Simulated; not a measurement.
**Nudged elastic band run: CH$_{5}$GaO**

The input (input.yaml):

```yaml
crystal:
  periodic: [false, false, false]
  atoms:
    - { symbol: Ga, position_ang: [0.082802, -0.185951, 0.308837] }
    - { symbol: H, position_ang: [0.163382, -0.275429, 1.887166] }
    - { symbol: O, position_ang: [1.649169, -0.25979, -0.599435] }
    - { symbol: H, position_ang: [2.422077, -0.348476, -0.012841] }
    - { symbol: C, position_ang: [-1.478938, 0.000173, -0.868361] }
    - { symbol: H, position_ang: [-2.202418, -0.821719, -0.694448] }
    - { symbol: H, position_ang: [-2.004594, 0.955359, -0.665427] }
    - { symbol: H, position_ang: [-1.158481, -0.016069, -1.927693] }
basis:
  gaussian: { orbitals: def2-SVP }
hamiltonian:
  xc: pbe
  dispersion: d4
neb:
  order_check: false
  images: 5
  f_tol: 0.05
  max_iterations: 60
  final_atoms:
    - { symbol: Ga, position_ang: [-0.96956864, -0.81423454, 1.01430156] }
    - { symbol: H, position_ang: [1.89447, -0.4335778, 0.92597359] }
    - { symbol: O, position_ang: [1.17745814, 0.12037121, 0.56228832] }
    - { symbol: H, position_ang: [1.32279378, 0.13025193, -0.4045901] }
    - { symbol: C, position_ang: [-1.42469711, -0.09512989, -0.8838986] }
    - { symbol: H, position_ang: [-2.49024932, -0.25898437, -1.15736077] }
    - { symbol: H, position_ang: [-1.22695402, 0.9993866, -0.96134648] }
    - { symbol: H, position_ang: [-0.81025383, -0.59998514, -1.66756953] }
  initial_path:
    images:
      - { positions_ang: [[0.082802, -0.185951, 0.308837], [0.163382, -0.275429, 1.887166], [1.649169, -0.25979, -0.599435], [2.422077, -0.348476, -0.012841], [-1.478938, 0.000173, -0.868361], [-2.202418, -0.821719, -0.694448], [-2.004594, 0.955359, -0.665427], [-1.158481, -0.016069, -1.927693]] }
      - { positions_ang: [[0.05252672, -0.12981783, 0.21039617], [0.45899665, -0.21772002, 1.73470492], [1.74820677, -0.16715719, -0.27070768], [2.3749124, -0.53447093, 0.0432819], [-1.5560106, 0.00351001, -0.91142765], [-2.21509886, -0.86604894, -0.74854177], [-2.11896445, 0.91684046, -0.65260677], [-1.27156963, 0.04296244, -1.97730112]] }
      - { positions_ang: [[0.02225145, -0.07368467, 0.11195533], [0.75461129, -0.16001104, 1.58224384], [1.84724454, -0.07452439, 0.05801964], [2.3277478, -0.72046585, 0.0994048], [-1.63308321, 0.00684702, -0.9544943], [-2.22777971, -0.91037888, -0.80263554], [-2.2333349, 0.87832191, -0.63978653], [-1.38465826, 0.10199388, -2.02690925]] }
      - { positions_ang: [[-0.00802383, -0.0175515, 0.0135145], [1.05022594, -0.10230206, 1.42978277], [1.94628232, 0.01810842, 0.38674696], [2.2805832, -0.90646078, 0.1555277], [-1.71015581, 0.01018403, -0.99756094], [-2.24046057, -0.95470882, -0.85672932], [-2.34770536, 0.83980337, -0.6269663], [-1.4977469, 0.16102533, -2.07651737]] }
      - { positions_ang: [[-0.32853876, -0.28311252, 0.34711019], [1.33164063, -0.2127273, 1.26184638], [1.69000759, 0.05219602, 0.44526075], [1.96132006, -0.56088988, -0.03117823], [-1.61500291, -0.02492061, -0.95967349], [-2.32372348, -0.72280067, -0.9569398], [-1.97412158, 0.89299778, -0.73842636], [-1.26858254, -0.09264483, -1.94020142]] }
      - { positions_ang: [[-0.6490537, -0.54867353, 0.68070587], [1.61305531, -0.32315255, 1.09390998], [1.43373287, 0.08628362, 0.50377453], [1.64205692, -0.21531898, -0.21788416], [-1.51985001, -0.06002525, -0.92178604], [-2.4069864, -0.49089252, -1.05715029], [-1.6005378, 0.94619219, -0.84988642], [-1.03941819, -0.34631498, -1.80388547]] }
      - { positions_ang: [[-0.96956864, -0.81423454, 1.01430156], [1.89447, -0.4335778, 0.92597359], [1.17745814, 0.12037121, 0.56228832], [1.32279378, 0.13025193, -0.4045901], [-1.42469711, -0.09512989, -0.8838986], [-2.49024932, -0.25898437, -1.15736077], [-1.22695402, 0.9993866, -0.96134648], [-0.81025383, -0.59998514, -1.66756953]] }
```

Run as:

```bash
$ dft run input.yaml --threads 2 --pin off --max-ram 3072MiB --backend cpu --events-out ev --progress --plain --runs-dir out
```

Output, in part (warnings, iteration lines, the closing report on the highest movable image, with atoms numbered from 0):

```
NEB end point (image 0): max|allowed force component| = 5.407e-3 eV/Å (the criterion of neb.relax_end_points is 1.000e-2)
NEB end point (image 6): max|allowed force component| = 2.033e-2 eV/Å (the criterion of neb.relax_end_points is 1.000e-2)
NEB iter   1: max|band force component| = 2.272e1 eV/Å  barrier→ = 5.5934 eV  barrier← = 4.6060 eV  Δτ_max = 0.1961 Å  (186 SCF iters)
NEB iter   2: max|band force component| = 2.070e0 eV/Å  barrier→ = 2.7701 eV  barrier← = 1.7827 eV  Δτ_max = 0.1964 Å  (167 SCF iters)
NEB iter   3: max|band force component| = 1.272e0 eV/Å  barrier→ = 2.4112 eV  barrier← = 1.4238 eV  Δτ_max = 0.1969 Å  (150 SCF iters)
NEB iter   4: max|band force component| = 1.170e0 eV/Å  barrier→ = 1.9519 eV  barrier← = 0.9645 eV  Δτ_max = 0.1909 Å  (156 SCF iters)
NEB iter   5: max|band force component| = 1.191e0 eV/Å  barrier→ = 1.9689 eV  barrier← = 0.9815 eV  Δτ_max = 0.0994 Å  (154 SCF iters)
NEB iter   6: max|band force component| = 6.460e-1 eV/Å  barrier→ = 2.0287 eV  barrier← = 1.0413 eV  Δτ_max = 0.0974 Å  (140 SCF iters)
NEB iter   7: max|band force component| = 9.373e-1 eV/Å  barrier→ = 2.0395 eV  barrier← = 1.0521 eV  CI = image 2  Δτ_max = 0.2000 Å  (139 SCF iters)
NEB iter   8: max|band force component| = 2.862e0 eV/Å  barrier→ = 2.2598 eV  barrier← = 1.2724 eV  CI = image 2  Δτ_max = 0.1001 Å  (151 SCF iters)
NEB iter   9: max|band force component| = 3.689e-1 eV/Å  barrier→ = 2.2483 eV  barrier← = 1.2609 eV  CI = image 2  Δτ_max = 0.0695 Å  (141 SCF iters)
NEB iter  10: max|band force component| = 1.036e-1 eV/Å  barrier→ = 2.2389 eV  barrier← = 1.2515 eV  CI = image 2  Δτ_max = 0.0230 Å  (142 SCF iters)
NEB iter  11: max|band force component| = 3.250e-2 eV/Å  barrier→ = 2.2374 eV  barrier← = 1.2500 eV  CI = image 2  Δτ_max = 0.0000 Å  (279 SCF iters)
Total energy: -55521.17822610 eV, -2040.3656662027 hartree
Atom 0 at    -0.313167    -0.308498     0.598473 Å, force    -0.012189     0.018638     0.004852 eV/Å
Atom 1 at     1.116986    -0.146599     1.378706 Å, force    -0.030402    -0.007877    -0.005183 eV/Å
Atom 2 at     1.593551     0.102437    -0.017783 Å, force     0.012179    -0.010074     0.007870 eV/Å
Atom 3 at     2.135051    -0.714022    -0.050149 Å, force     0.017054     0.006467    -0.018147 eV/Å
Atom 4 at    -1.588614    -0.024399    -0.906465 Å, force     0.026929     0.009612     0.007619 eV/Å
Atom 5 at    -2.367791    -0.810761    -0.950501 Å, force    -0.005065    -0.006586     0.004072 eV/Å
Atom 6 at    -2.092394     0.956071    -0.771470 Å, force     0.000294    -0.006788    -0.000340 eV/Å
Atom 7 at    -1.010624    -0.006131    -1.853013 Å, force    -0.008802    -0.003392    -0.000743 eV/Å
Dipole moment:    -0.137242    -0.257836    -0.088601 e Å
```

The run converged. Neighbouring images differ by up to 1.6 eV, so the band resolves the path poorly. A vibrational analysis at the climbing image gives 2 clearly imaginary modes (1113i, 42i cm⁻¹): a point of higher order, so a lower path passes nearby. The orbitals stay closed-shell, which can raise the energy where a bond breaks towards radicals; this wasn't checked here.

Final band (atoms are numbered from 1 in the order of the input):

```csv
image,path coordinate (Å),energy (eV),Ga1–H2 (Å),Ga1–O3 (Å),H2–O3 (Å)
0,0.00,0.00,1.58,1.81,2.90
1,0.81,0.60,1.56,1.83,2.37
2,1.62,2.24,1.64,2.05,1.50
3,2.33,1.11,2.27,2.43,0.99
4,3.03,1.03,2.70,2.43,0.98
5,3.74,1.00,2.83,2.39,0.98
6,4.45,0.99,2.89,2.38,0.98
```

Time of the run: 71 s on 2 threads of Arm Neoverse V1, with other jobs on the host, peak memory 0.12 GiB.
